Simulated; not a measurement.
One geometry of NbCp2Me(CH2) (C12H15Nb), several levels of theory.

```yaml
crystal:
  periodic: [false, false, false]
  atoms:
    - {symbol: Nb, position_ang: [0.113456, -0.120238, -0.004939]}
    - {symbol: C, position_ang: [-1.625087, -0.694006, 1.558660]}
    - {symbol: C, position_ang: [-1.421289, 0.718534, 1.699619]}
    - {symbol: C, position_ang: [-0.114044, 0.922566, 2.213928]}
    - {symbol: C, position_ang: [0.499657, -0.356050, 2.388245]}
    - {symbol: C, position_ang: [-0.443854, -1.360554, 2.004181]}
    - {symbol: H, position_ang: [-2.542984, -1.180006, 1.208495]}
    - {symbol: H, position_ang: [-2.140031, 1.504383, 1.437285]}
    - {symbol: H, position_ang: [0.348010, 1.891836, 2.427551]}
    - {symbol: H, position_ang: [1.517330, -0.531510, 2.753546]}
    - {symbol: H, position_ang: [-0.292264, -2.444061, 2.044064]}
    - {symbol: C, position_ang: [0.462923, -0.150608, -2.414303]}
    - {symbol: C, position_ang: [-0.186414, 1.091188, -2.125621]}
    - {symbol: C, position_ang: [-1.478778, 0.804208, -1.614385]}
    - {symbol: C, position_ang: [-1.636770, -0.621065, -1.585546]}
    - {symbol: C, position_ang: [-0.444215, -1.210972, -2.102833]}
    - {symbol: H, position_ang: [1.479616, -0.263941, -2.805829]}
    - {symbol: H, position_ang: [0.243025, 2.088699, -2.263648]}
    - {symbol: H, position_ang: [-2.217793, 1.541198, -1.277498]}
    - {symbol: H, position_ang: [-2.532019, -1.165158, -1.263507]}
    - {symbol: H, position_ang: [-0.262539, -2.282460, -2.233526]}
    - {symbol: C, position_ang: [1.588133, 1.611161, 0.043352]}
    - {symbol: H, position_ang: [2.231512, 1.586257, -0.858181]}
    - {symbol: H, position_ang: [2.260913, 1.515086, 0.918240]}
    - {symbol: H, position_ang: [1.096572, 2.608020, 0.090929]}
    - {symbol: C, position_ang: [1.544127, -1.525993, -0.064751]}
    - {symbol: H, position_ang: [1.971249, -1.949874, -0.995396]}
    - {symbol: H, position_ang: [1.981551, -2.026648, 0.821896]}
basis:
  gaussian: {orbitals: def2-SVP, initial_orbitals: start.molden}
hamiltonian: {xc: pbe0, dispersion: d4}
scf: {omitted_lower_state_checks: [starts]}
output: {orbitals: {seedname: orbitals}}
```

The file start.molden holds the orbitals of an earlier run on this structure, at another level or in another basis.

```sh
$ dft run in.yaml --threads 2 --pin off --events-out ev --progress --plain --max-ram 32768MiB --backend cuda --devices 0, --max-vram 18GiB
```

Shortened log:

```
Functional definition: PBE0
  name "PBE0"
  cite "Adamo & Barone, J. Chem. Phys. 110, 6158 (1999) doi:10.1063/1.478522"
  cite "Perdew, Burke & Ernzerhof, Phys. Rev. Lett. 77, 3865 (1996) doi:10.1103/PhysRevLett.77.3865"
  parent pbe
  parameter a = 0.25
  parameter kappa = 0.804
  parameter beta = 0.06672455060314922
  exchange = (1 - a)*pbe_x(kappa = kappa, mu = beta*pi^2/3) + a*exact_x
  correlation = pbe_c(beta = beta)
these checks for a lower state are left out or cut short: starts
3088 factors; their error is unknown
mean field evaluation 1: about -14214.3746 eV, gradient 1.0e1 eV
mean field evaluation 2: about -14214.5888 eV, gradient 1.7e-1 eV
mean field evaluation 4: about -14214.5397 eV, gradient 5.4e-4 eV
mean field -14214.53968413 eV, -522.3746984306 hartree, gradient 1.6e-5 eV, S^2 0.000000; 0 other end points of the search recorded, 0 dependent functions left out
reference -14214.53973770 eV, -522.3747003995 hartree; 50, 50 occupied and 224, 224 virtual orbitals, 3088 factors
Total energy: -14215.41318850 eV, -522.4067991244 hartree
Checks for a lower state left out: starts
```

It took 7 s on 2 threads of AMD EPYC 7R13 on a shared host and a share (18 GiB) of an NVIDIA H100 80GB HBM3, peak host memory 0.94 GiB.

First input, but with `hamiltonian: {xc: pbe, dispersion: d4}` (abridged; 9.5 s):

```
Functional definition: PBE
mean field -14213.91826854 eV, -522.3518618292 hartree, gradient 1.3e-5 eV, S^2 0.000000
Total energy: -14214.92539371 eV, -522.3888729962 hartree
Checks for a lower state left out: starts
```

Geometry: PBE-D4/def2-SVP.

In the def2 sets Nb takes a core potential; there is no spin–orbit coupling. The restricted singlet is unstable towards broken spin symmetry in Hartree–Fock (as tested in another run); at PBE0-D4/def2-SVP, PBE-D4/def2-SVP this wasn't settled.
